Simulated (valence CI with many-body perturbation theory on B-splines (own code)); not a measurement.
## Which ion has this spectrum?

A relativistic CI+MBPT calculation for an atom or ion with 31 electrons gives these levels (× 10³ cm⁻¹):

```csv
J,Parity,E,g
1/2,odd,0.00,0.65
1/2,even,1580.8,2.03
3/2,odd,5940.8,1.32
3/2,even,7320.4,1.61
5/2,even,7443.0,1.32
3/2,even,7593.6,1.01
1/2,even,7618.2,1.30
3/2,even,8265.0,0.80
3/2,odd,9166.1,1.31
5/2,even,9352.5,1.19
3/2,odd,9524.7,0.51
5/2,odd,9644.4,1.01
1/2,odd,9821.5,0.42
3/2,odd,9859.8,1.23
```

The energies are calculated, and their last digits are not significant.

**Question.** Which is it?
A. Mt78+
B. Hs77+
C. Bh76+
D. Ds79+

**Answer.** C. Bh76+, ground level (4s^2 4p1/2) J=1/2.

The calculation behind this took 2.6 min (wall time) on one thread of Arm Neoverse N1. The host was shared with other jobs.
